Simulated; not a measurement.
Reactions of `CSC1(F)CO1`.

Calculated with an electronic-structure code (gas phase, PBE0-D4/def2-TZVP geometries, no zero-point term in ΔE). CCSD(T)/CBS adds triple-zeta CCSD(T) − MP2 to the extrapolated MP2 energy (def2 sets, frozen cores). This one scheme is used for every species, atoms too. DFT in def2-TZVPP. Open shells (•) are unrestricted, without spin–orbit coupling. Spin–orbit coupling would lower the free atoms: a little for C, F, O, S. One conformer a species, not always the lowest.

| reaction | CCSD(T)/CBS(def2) (kcal/mol) |
| --- | --- |
| `CSC1(F)CO1` → 3 C• + F• + 5 H• + O• + S• | 1016.5 |
| `CSC1(F)CO1` + HCl → `FC1(Cl)CO1` + CH₃SH | 7.3 |
| `CSC1(F)CO1` + `CC(C)CO` → `CCC(C)CO` + `FC1(S)CO1` | 1.0 |
| `CSC1(F)CO1` → `[CH2]` (triplet) + `FC1(S)CO1` | ? |
| `CSC1(F)CO1` + `OB(O)Cl` → `COB(O)Cl` + `FC1(S)CO1` | 13.5 |
| `CSC1(F)CO1` + H₂S → `FC1(S)CO1` + CH₃SH | ? |

Task: Fill in the missing values. (Best estimate.)

Result: The calculation gave: `CSC1(F)CO1` → `[CH2]` (triplet) + `FC1(S)CO1`: +104.7 kcal/mol; `CSC1(F)CO1` + H₂S → `FC1(S)CO1` + CH₃SH: +4.0 kcal/mol.

Largest T1 diagnostic: 0.012, for `FC1(S)CO1`.

Wall-clock times of runs on species here: PBE0-D4/def2-TZVP vibrational analysis (8 runs), 1.5 s to 4 min each. They ran on 2 to 4 threads of various AMD EPYC, Arm Neoverse and Intel Xeon processors (where recorded). Some shared hosts; development build.
